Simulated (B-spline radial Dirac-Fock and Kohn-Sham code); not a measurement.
**Characteristic X-ray lines: Cm⁷²⁺**

System: curium as Cm⁷²⁺ in the configuration [Ar] 3d6.

Calculated with a radial B-spline solver, using Dirac-Fock (average of configuration) total-energy differences with a finite nucleus, the Breit interaction including its frequency dependence, and self-energy and vacuum-polarisation corrections. A line energy is the difference of two single-hole energies; the list is a selection of electric-dipole transitions between resolved j subshells. The model has no electron correlation.

```
       line  energy (eV)  wavelength (Å)
 Kβ1 (K-M3)     124117.2        0.099893
 Kβ3 (K-M2)     122911.5         0.10087
 Kα1 (K-L3)     109434.0         0.11330
 Kα2 (K-L2)     104702.7         0.11842
Lβ3 (L1-M3)      20251.4         0.61222
Lβ4 (L1-M2)      19045.7         0.65098
 Lη (L2-M1)      17852.7         0.69449
 Lℓ (L3-M1)      13121.4         0.94490
```
